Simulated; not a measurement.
Results of a calculation; reference values are marked as such.
Ds, 110 electrons, occupied as [Rn] 5f14 6d9 7s1 (a chosen configuration; the ground configuration is not known). Code: a radial shooting solver on a logarithmic mesh with Libxc functionals. Model: scalar-relativistic Kohn-Sham, PBEsol, spin-unpolarised, spherical densities, finite nucleus; Fermi nuclear charge, rms radius 6.05 fm (estimated from 0.836 A^(1/3) + 0.57 fm).

X-ray form factor f0, the Fourier transform of the density (f0(0) = 110):

sin(theta)/lambda (1/angstrom),f0 (electrons)
0.05,108.586
0.1,104.844
0.15,99.825
0.2,94.418
0.25,89.116
0.3,84.117
0.4,75.190
0.5,67.603
0.6,61.170
0.8,51.037
1,43.617
1.25,36.907
1.5,31.882
2,24.081

Cost: the run behind this took 0.15 s (wall time) on one thread (processor not recorded).
